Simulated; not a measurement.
Species: Bi III. Configuration: [Hg] 6p1. Method: Dirac Kohn-Sham, PBEsol, spin-unpolarised, spherical densities, finite nucleus; open shells fill j = l - 1/2 first; Fermi nuclear charge, rms radius 5.5211 fm; computed with a radial shooting solver on a logarithmic mesh with Libxc functionals.

Normalised radial functions P(r) = r R(r) (large component), r in bohr:

r,4f7/2,6p3/2
0.0008201,0.0000,0.0004
0.0009547,0.0000,0.0006
0.001111,0.0000,0.0007
0.001294,0.0000,0.0010
0.001506,0.0000,0.0013
0.001754,0.0000,0.0017
0.002041,0.0000,0.0023
0.002377,0.0000,0.0030
0.002767,0.0000,0.0039
0.003221,0.0000,0.0051
0.00375,0.0000,0.0067
0.004365,0.0000,0.0087
0.005082,0.0000,0.0112
0.005916,0.0000,0.0145
0.006887,0.0000,0.0186
0.008018,0.0001,0.0236
0.009334,0.0001,0.0298
0.01087,0.0002,0.0372
0.01265,0.0004,0.0459
0.01473,0.0007,0.0559
0.01714,0.0012,0.0669
0.01996,0.0021,0.0785
0.02324,0.0036,0.0898
0.02705,0.0062,0.0995
0.03149,0.0103,0.1060
0.03666,0.0171,0.1070
0.04268,0.0280,0.1002
0.04968,0.0451,0.0832
0.05784,0.0714,0.0547
0.06733,0.1106,0.0149
0.07776,0.1641,-0.0307
0.09053,0.2426,-0.0809
0.1054,0.3489,-0.1240
0.1227,0.4862,-0.1480
0.1428,0.6546,-0.1417
0.1663,0.8483,-0.0987
0.1936,1.0546,-0.0220
0.2254,1.2530,0.0734
0.2623,1.4181,0.1615
0.3054,1.5234,0.2118
0.3556,1.5484,0.2003
0.4139,1.4854,0.1198
0.4819,1.3416,-0.0140
0.561,1.1373,-0.1653
0.6531,0.9013,-0.2879
0.7603,0.6645,-0.3402
0.8851,0.4526,-0.2986
1.03,0.2826,-0.1650
1.2,0.1605,0.0345
1.396,0.0821,0.2595
1.626,0.0373,0.4670
1.893,0.0149,0.6210
2.203,0.0051,0.6988
2.565,0.0015,0.6932
2.986,0.0003,0.6145
3.476,0.0001,0.4883
4.047,0.0000,0.3473
4.711,0.0000,0.2186
5.484,0.0000,0.1195
6.385,0.0000,0.0557
7.433,0.0000,0.0216
8.653,0.0000,0.0069

4f7/2: eigenvalue -166.81 eV, 0 radial nodes, <r> = 0.444 bohr, 90 % of the charge inside 0.703 bohr. 6p3/2 (empty): eigenvalue -18.226 eV, 4 radial nodes at r = 0.0707, 0.201, 0.475, 1.17 bohr, <r> = 2.69 bohr, 90 % of the charge inside 3.92 bohr.

Time and hardware: the calculation behind this took 0.22 s (wall time) on one thread (processor not recorded).
